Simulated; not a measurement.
Calculated with an electronic-structure code (gas phase, PBE0-D4/def2-TZVP geometries, no zero-point term in ΔE). CCSD(T)/CBS is the MP2 limit (def2-TZVPP, def2-QZVPP) plus CCSD(T) − MP2 in def2-TZVPP, frozen cores. For Se outer-core shells are correlated without core-valence functions, which leaves a few kJ/mol of doubt a bond. Scalar relativity is left out up to krypton. Each species was taken in one conformer, which may not be the lowest.

Consider the ligand exchange at the Si–N bond: `NN([SiH3])[SiH3]` + `C#C[SeH]` → `C#C[Se][SiH3]` + `NN[SiH3]`.

| level | ΔE (eV) |
| --- | --- |
| MP2/def2-TZVPP | -0.09 |
| MP2/def2-QZVPP | -0.11 |

What does CCSD(T)/CBS give? (An estimate is asked.)

Computed: -0.10 eV. The listed levels differ from it by 0.01, -0.01 eV.

Largest T1 diagnostic among the species: 0.011.

The D4 term adds +0.03 eV with B3LYP and +0.02 eV with PBE0; it sums over pairs of atoms, weighted by their polarisabilities, and B3LYP, whose exchange is more repulsive, gets the larger term. Leaving LDA and LC-ωPBE aside and taking each functional with its dispersion term where it has one, the values, not all of them listed here, spread over 0.14 eV, from HSE06-D4 to B97M-V. LDA lies +0.06 eV from PBE without D4. At CCSD(T), def2-SVP lies +0.13 eV from the extrapolated value and def2-TZVPP +0.05 eV.

B3LYP here is the variant with VWN-RPA as its local correlation; programs differ in this.

CCSD(T)/CBS has its own doubt, a few kJ/mol and more with outer-core shells, so smaller differences from it don't rank the levels.

Wall-clock times of runs on species here (5 to 12 atoms): LC-wPBE/def2-TZVPP single point (4 runs), 1.3 to 3 s each; CCSD(T)/def2-SVP single point (4 runs), 1.1 to 4.9 s each; PBE0-D4/def2-TZVP relaxation (4 runs), 9 to 34 s each; PBE0-D4/def2-TZVP vibrational analysis (4 runs), 39 s to 2.3 min each. They ran on 2 to 4 threads of various AMD EPYC, Arm Neoverse and Intel Xeon processors (where recorded). Some hosts were shared, and the program was a development build.
